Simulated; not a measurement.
Reactions of `O[SiH2]C[SiH2]S`.

Calculated with an electronic-structure code (gas phase, PBE0-D4/def2-TZVP geometries, no zero-point term in ΔE). CCSD(T)/CBS adds triple-zeta CCSD(T) − MP2 to the extrapolated MP2 energy (def2 sets, frozen cores). This one scheme is used for every species. DFT in def2-TZVPP. No spin–orbit coupling; open shells (•) take unrestricted orbitals. For Se outer-core shells are correlated without core-valence functions, which leaves a few kJ/mol of doubt a bond. Scalar relativity is left out up to krypton. One conformer a species, not always the lowest.

```tsv
reaction	CCSD(T)/CBS(def2) (kcal/mol)
`O[SiH2]C[SiH2]S` + `O[SiH2][SiH3]` → `[SiH3][SiH2]O[SiH2]S` + `C[SiH2]O`	-26.8
`O[SiH2]C[SiH2]S` + H₂O → `O[SiH2]C[SiH2]O` + H₂S	-10.4
`O[SiH2]C[SiH2]S` + `OCS` → `OCS[SiH2]S` + `C[SiH2]O`	?
`O[SiH2]C[SiH2]S` + NH₃ → `NC[SiH2]S` + `O[SiH3]`	26.0
`O[SiH2]C[SiH2]S` → `[CH2][SiH2]O`• + `[SiH2]S`•	?
`O[SiH2]C[SiH2]S` + H₂Se → `S[SiH2][SeH]` + `C[SiH2]O`	-13.4
`O[SiH2]C[SiH2]S` → `C[SiH2]O` + `[SiH]S`	40.8
`O[SiH2]C[SiH2]S` + `C[SeH]` → `C[Se][SiH2]S` + `C[SiH2]O`	-15.3
`O[SiH2]C[SiH2]S` + CH₃SH → `CSC[SiH2]O` + `[SiH3]S`	12.7
`O[SiH2]C[SiH2]S` → `CO[SiH]([SiH3])S`	?
```

Fill in the missing values. (An estimate is asked.)

Computed: `O[SiH2]C[SiH2]S` + `OCS` → `OCS[SiH2]S` + `C[SiH2]O`: -16.3 kcal/mol; `O[SiH2]C[SiH2]S` → `[CH2][SiH2]O`• + `[SiH2]S`•: +91.8 kcal/mol; `O[SiH2]C[SiH2]S` → `CO[SiH]([SiH3])S`: +22.7 kcal/mol.

Largest T1 diagnostic: 0.016, for `[SiH]S`.

Wall-clock times of runs on species here (3 to 13 atoms): PBE0-D4/def2-TZVPP single point (23 runs), 0.2 to 14 s each on 2 to 4 threads, plus one NVIDIA H100 GPU for one of the runs; PBE0-D4/def2-TZVP vibrational analysis (17 runs), 0.8 s to 10 min each on 2 to 4 threads. They ran on various AMD EPYC, Arm Neoverse and Intel Xeon processors (where recorded). Some hosts and some GPUs were shared with other jobs. The program was a development build.
